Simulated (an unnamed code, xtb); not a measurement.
Breaking the O8–H9 bond in CH7BO (SMILES BC.O) (multiplicity 1 held, fragments rigid). Energies count from the point at 0.967 Å.
Geometry at that point (charge 0, multiplicity 1):
```xyz
10

B      0.67230    -0.24458    -0.23168
H      1.31794    -0.97935     0.46837
H      1.32603     0.52453    -0.89495
C     -0.64249    -0.83071    -0.90082
H     -1.27088    -0.07314    -1.38420
H     -1.26912    -1.39564    -0.20495
H     -0.34905    -1.52576    -1.69518
O      0.04801     0.85381     1.02715
H     -0.45284     1.56014     0.59704
H      0.80724     1.26594     1.45997
```

R- and RO- levels are restricted; in cc, def2 and unpolarised 6-31G sets they are followed outwards from rest. Unrestricted levels (U-) break spin symmetry where that is lower. Active spaces are followed from a long bond inwards. Levels need not reach the same state.

Frozen-core correlation.

Programs: unnamed code (Gaussian orbitals); xtb for the GFN methods. Each number belongs to the level named beside it. The GFN methods have no spin term and hold the electronic entropy of 300 K.

Energies in eV.

```csv
R (Å),GFN2-xTB,R-HF/cc-pVDZ,U-MP2/cc-pVDZ,U-CCSD/cc-pVDZ,"CASSCF(4,3)/cc-pVDZ","FIC-MRCISD+Q on CASSCF(4,3)/cc-pVDZ"
0.773,1.40,1.41,1.62,1.61,1.59,1.61
0.870,0.25,0.22,0.32,0.32,0.31,0.32
0.967,0.00,0.00,0.00,0.00,0.00,0.00
1.064,0.17,0.29,0.19,0.19,0.18,0.19
1.160,0.53,0.84,0.63,0.64,0.61,0.63
1.305,1.21,1.86,1.49,1.49,1.40,1.47
1.450,1.91,2.91,2.83,2.37,2.19,2.31
1.692,2.89,4.51,4.48,3.65,3.24,3.49
1.934,3.58,5.84,4.97,4.48,3.89,4.25
2.224,4.13,7.10,5.13,4.83,4.26,4.71
2.610,4.56,8.31,5.17,4.89,4.41,4.91
3.094,4.79,9.29,5.18,4.91,4.45,4.96
```

Doubts at one or more of the structures used: a restricted determinant that unrestricted orbitals would lower (R-HF/cc-pVDZ); a spin-contaminated determinant (U-MP2/cc-pVDZ, U-CCSD/cc-pVDZ); T1 above 0.05 (U-CCSD/cc-pVDZ); active orbitals that take no part (CASSCF(4,3)/cc-pVDZ, FIC-MRCISD+Q on CASSCF(4,3)/cc-pVDZ).

The unnamed code is an electronic-structure program.
